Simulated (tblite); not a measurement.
C₃H₇PSi.
Atom-mapped SMILES: `[CH3:1][C:2]#[C:3][SiH2:4][PH2:5]` (hydrogens: H6, H7, H8 on C1; H9, H10 on Si4; H11, H12 on P5)

Geometry (GFN2-xTB, Å), atoms numbered from 1 in this order:
```
atom  x, y, z in Å
C1     2.6180    0.3088   -0.3388
C2     1.2823   -0.0016    0.1155
C3     0.1731   -0.2689    0.5080
Si4   -1.5728   -0.6128    0.9956
P5    -3.0161    0.2298   -0.5079
H6     2.5704    0.9075   -1.2485
H7     3.1527    0.8705    0.4269
H8     3.1644   -0.6105   -0.5482
H9    -1.7857   -2.0630    1.0430
H10   -1.8521    0.0331    2.2822
H11   -2.3393   -0.2539   -1.6114
H12   -2.3937    1.4604   -0.5983
```

Level: GFN2-xTB in tblite, geometry and Hessian alike; calculated harmonic values, unscaled, isolated species. This tight-binding method is rough: wavenumbers can miss measured ones by several per cent, in bad cases by 10 to 20. Modes of hydrogen on phosphorus and silicon can be 10 to 20 % off. One conformer, not necessarily the lowest. The optimisation stopped once no atom felt more than 0.01 eV/Å.

Lowest wavenumbers of the output (negative numbers stand for imaginary wavenumbers):
```
mode    cm-1
  1     -26.5
  2      65.5
  3      86.4
  4     147.7
  5     210.0
  6     313.9
  7     324.6
  8     425.3
  9     458.5
 10     551.8
```

Q: Is this structure a minimum?

A: Not by this Hessian. 1 mode is imaginary beyond 20i (26i cm⁻¹), so at this level the point lies at or near a first-order saddle. The curvature is small, so loose convergence or finite differences may be the whole cause.

Q: Which atoms move in the imaginary mode?

A: 26i: H7 (methyl hydrogen) 33 %, H8 (methyl hydrogen) 33 %, H6 (methyl hydrogen) 31 %. These are shares of the mass-weighted motion.

Q: What is the remedy?

A: Step along that mode in both directions, optimise again with tighter thresholds and repeat the frequencies. The zero-point energy of this point (50.0 kcal/mol) counts the 29 real modes alone, and thermal corrections from it aren't those of a minimum.
